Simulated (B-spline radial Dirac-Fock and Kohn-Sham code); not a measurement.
Scattering functions of Po⁵⁸⁺

System: polonium as Po⁵⁸⁺ in the configuration [Ar] 3d8.

Input of the calculation (task.json; shells as n, l, electrons):

```json
{"items": [{
  "Z": 84,
  "q": 58,
  "cfg": [[1, 0, 2], [2, 0, 2], [2, 1, 6], [3, 0, 2], [3, 1, 6], [3, 2, 8]],
  "A": 209,
  "rrms": 5.5628,
  "do": ["scatter"],
  "s": [0.0, 0.05, 0.1, 0.15, 0.2, 0.25, 0.3, 0.35, 0.4, 0.45, 0.5, 0.6, 0.7, 0.8, 0.9, 1.0, 1.1, 1.2, 1.4, 1.6, 1.8, 2.0, 2.5, 3.0, 3.5, 4.0, 5.0, 6.0],
  "pz": [0, 0.1, 0.15, 0.21, 0.32, 0.46, 0.68, 0.99, 1.5, 2.1, 3.1, 4.6, 6.7, 9.9, 14.0, 21.0, 31.0, 46.0, 67.0, 98.0, 140.0],
  "hv_scatter": [1000, 5000, 8047.8, 17479.3, 20000, 30000, 50000, 1000000]
}]}
```

Run with: `python xray_run.py task.json out`

These are calculated numbers from a B-spline atomic structure program; the model is Dirac-Fock orbitals of the configuration average with a finite nucleus. f₀ is the Fourier transform of the spherical electron density, S the Waller-Hartree incoherent function, and s = sin θ/λ. The electron scattering factor follows from the Mott-Bethe formula f_e = 0.023934 Å⁻¹·(Z − f₀)/s².

| s (Å⁻¹) | f₀ | S | f_e (Å) |
| --- | --- | --- | --- |
| 0 | 26.000 | 0.000 | – |
| 0.05 | 25.991 | 0.008 | 555.355 |
| 0.1 | 25.964 | 0.031 | 138.903 |
| 0.15 | 25.919 | 0.070 | 61.782 |
| 0.2 | 25.857 | 0.124 | 34.790 |
| 0.25 | 25.777 | 0.193 | 22.296 |
| 0.3 | 25.680 | 0.277 | 15.509 |
| 0.35 | 25.566 | 0.375 | 11.417 |
| 0.4 | 25.435 | 0.488 | 8.761 |
| 0.45 | 25.287 | 0.615 | 6.939 |
| 0.5 | 25.124 | 0.754 | 5.637 |
| 0.6 | 24.752 | 1.072 | 3.939 |
| 0.7 | 24.321 | 1.437 | 2.915 |
| 0.8 | 23.837 | 1.845 | 2.250 |
| 0.9 | 23.305 | 2.289 | 1.793 |
| 1 | 22.730 | 2.766 | 1.466 |
| 1.1 | 22.117 | 3.270 | 1.224 |
| 1.2 | 21.473 | 3.795 | 1.039 |
| 1.4 | 20.113 | 4.890 | 0.780 |
| 1.6 | 18.697 | 6.011 | 0.611 |
| 1.8 | 17.267 | 7.129 | 0.493 |
| 2 | 15.863 | 8.217 | 0.408 |
| 2.5 | 12.654 | 10.712 | 0.273 |
| 3 | 10.086 | 12.815 | 0.197 |
| 3.5 | 8.215 | 14.549 | 0.148 |
| 4 | 6.935 | 15.985 | 0.115 |
| 5 | 5.486 | 18.218 | 0.075 |
| 6 | 4.660 | 19.878 | 0.053 |

f₀ starts at the number of electrons, 26, and has fallen to half at s ≈ 2.45 Å⁻¹. The sum of ⟨r²⟩ over the electrons is 0.4866 bohr². For an ion f_e diverges as s goes to zero, because of the net charge.
